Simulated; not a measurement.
Neutral arsenic, 33 electrons, occupied as [Ar] 3d10 4s2 4p3 (the NIST ground configuration).

Method: scalar-relativistic Kohn-Sham, BLYP, spin-polarised, spherical densities, point nucleus; open shells are filled with parallel spins first; computed with a radial shooting solver on a logarithmic mesh with Libxc functionals.

Energy parts (Ry):
| part | energy |
|---|---|
| total | -4522.54059 |
| kinetic | 4609.89026 |
| electron-nucleus | -10900.86621 |
| Hartree | 1936.60692 |
| exchange-correlation | -168.17156 |

Orbitals (lengths in bohr, moments of r in powers of bohr; r(90%) holds 90 % of the orbital's charge):
orbital  occ.  eigenvalue (Ry)      <r>  r(90%)   <1/r>     <r^2>
1s up       1        -861.5562  0.04550  0.0813   33.47  0.002786
1s down     1        -861.5475  0.04550  0.0813   33.47  0.002786
2s up       1        -109.2625   0.2028   0.314   7.368   0.04849
2s down     1        -109.2583   0.2028   0.314   7.368   0.04849
2p up       3        -95.82482   0.1772   0.289   7.222   0.03846
2p down     3        -95.81712   0.1772   0.289   7.221   0.03846
3s up       1        -13.93693   0.5985   0.894   2.385    0.4130
3s down     1        -13.92593   0.5984   0.894   2.385    0.4127
3p up       3         -9.78351   0.6175   0.948   2.232    0.4484
3p down     3         -9.77113   0.6172   0.947   2.232    0.4477
3d up       5         -2.95757   0.6808    1.14   1.904    0.5879
3d down     5         -2.93912   0.6770    1.13   1.910    0.5792
4s up       1         -1.09931    1.935    2.91  0.6804     4.312
4s down     1         -0.96357    1.938    2.93  0.6844     4.354
4p up       3         -0.41162    2.518    3.92  0.5208     7.501
4p down     0         -0.28460    2.670    4.27  0.5001     8.624

The highest occupied level is 4p up at -5.600 eV. Spin moment in Bohr magnetons: 3.

The calculation behind this needed 0.33 s (wall time) on one thread of Intel Xeon Platinum 8259CL. The host was shared with other jobs.
